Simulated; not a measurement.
Rb III, 35 electrons, occupied as [Ar] 3d10 4p5 5p2 (not the ground configuration).

Calculated with a radial shooting solver on a logarithmic mesh with Libxc functionals: Dirac Kohn-Sham, BLYP, spin-unpolarised, spherical densities, point nucleus; open shells fill j = l - 1/2 first.

Energy parts (eV):
part                       energy
total                  -81020.662
kinetic                 83333.577
electron-nucleus      -194384.266
Hartree                 32750.216
exchange-correlation    -2720.189

Orbitals (lengths in bohr, moments of r in powers of bohr; r(max) is where P^2 peaks):
1s1/2: occ. 2; eigenvalue (eV) -15071.01; r(max) 0.02628; small-component weight 1.81e-02
2s1/2: occ. 2; eigenvalue (eV) -2046.503; r(max) 0.1497; small-component weight 3.61e-03
2p1/2: occ. 2; eigenvalue (eV) -1860.125; r(max) 0.1173; small-component weight 3.61e-03
2p3/2: occ. 4; eigenvalue (eV) -1799.285; r(max) 0.1206; small-component weight 3.51e-03
3s1/2: occ. 2; eigenvalue (eV) -335.9361; r(max) 0.4509; small-component weight 8.99e-04
3p1/2: occ. 2; eigenvalue (eV) -269.1541; r(max) 0.4403; small-component weight 8.47e-04
3p3/2: occ. 4; eigenvalue (eV) -259.9862; r(max) 0.4491; small-component weight 8.22e-04
3d3/2: occ. 4; eigenvalue (eV) -143.0199; r(max) 0.3907; small-component weight 7.06e-04
3d5/2: occ. 6; eigenvalue (eV) -141.4568; r(max) 0.3934; small-component weight 6.99e-04
4p1/2: occ. 2; eigenvalue (eV) -46.7124; r(max) 1.325; small-component weight 1.52e-04
4p3/2: occ. 3; eigenvalue (eV) -45.5273; r(max) 1.348; small-component weight 1.48e-04
5p1/2: occ. 2; eigenvalue (eV) -13.8208; r(max) 3.444; small-component weight 3.55e-05
5p3/2: occ. 0; eigenvalue (eV) -13.6010; r(max) 3.492; small-component weight 3.48e-05

The highest occupied level is 5p1/2 at -13.821 eV. The density falls to 0.001 e/bohr^3 at r = 5.01 bohr.

Run time: the calculation behind this took 0.18 s of wall time on one thread (processor not recorded).
